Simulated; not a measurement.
Reactions of GeH6SSi, SMILES `[SiH3][S][GeH3]`.

Gas-phase electronic energies from the program, PBE0-D4/def2-TZVP geometries. CBS: MP2 limit from def2 TZ/QZ plus the TZ coupled-cluster correction, frozen cores. This one scheme is used for every species, atoms too. DFT in def2-TZVPP. Open shells (•) are unrestricted, without spin–orbit coupling. Bonds to Ge, Zn are less sure, by a few kJ/mol each and by 10 to 20 or more in all where they break to atoms, as the def2 sets lack core-valence functions. Scalar relativity is left out up to krypton. One conformer a species, not always the lowest.

| reaction | ωB97X-V (kJ/mol) | r2SCAN-D4 (kJ/mol) | CCSD(T)/CBS(def2) (kJ/mol) |
| --- | --- | --- | --- |
| `[SiH3][S][GeH3]` → `[SH][GeH3]` + `[SiH2]` | 307 | 319 | 300 |
| `[SiH3][S][GeH3]` + `[NH2][Al]([NH2])[OH]` → `[NH2][Al]([NH2])[O][SiH3]` + `[SH][GeH3]` | -53 | -49 | -49 |
| `[SiH3][S][GeH3]` → `[SiH3]S` + `[GeH2]` | 225 | 235 | 221 |
| `[SiH3][S][GeH3]` + `[SiH3]`• → `[SiH2][S][GeH3]`• + SiH₄ | -9 | -10 | -8 |
| `[SiH3][S][GeH3]` → H• + `[SiH2][S][GeH3]`• | 397 | 375 | 399 |
| `[SiH3][S][GeH3]` + `N=CCCl` → `N=C([SiH3])CCl` + `[SH][GeH3]` | 75 | 76 | 76 |
| `[SiH3][S][GeH3]` + `[NH2][Zn][OH]` → `[NH2][Zn][O][SiH3]` + `[SH][GeH3]` | -48 | -42 | -45 |
| `[SiH3][S][GeH3]` + `CC(C)B(O)O` → `O[SiH2][S][GeH3]` + `CC(C)BO` | 42 | 44 | 39 |
| `[SiH3][S][GeH3]` + `[SiH3][SiH2]S` → `[SiH3][SiH2][S][GeH3]` + `[SiH3]S` | 0 | 0 | -1 |
| `[SiH3][S][GeH3]` + `C=CNC` → `C=CN(C)[SiH3]` + `[SH][GeH3]` | 9 | 13 | 8 |

Largest T1 diagnostic: 0.017, for `[NH2][Zn][OH]`.

Wall-clock times of runs on species here (3 to 15 atoms): PBE0-D4/def2-TZVPP single point (21 runs), 0.25 to 5.5 s each on 2 to 4 threads, plus one NVIDIA H100 GPU for one of the runs; PBE0-D4/def2-TZVP vibrational analysis (17 runs), 0.9 s to 3.8 min each on 2 to 4 threads. They ran on various AMD EPYC, Arm Neoverse and Intel Xeon processors (where recorded). Some hosts and some GPUs were shared, and the program was a development build.
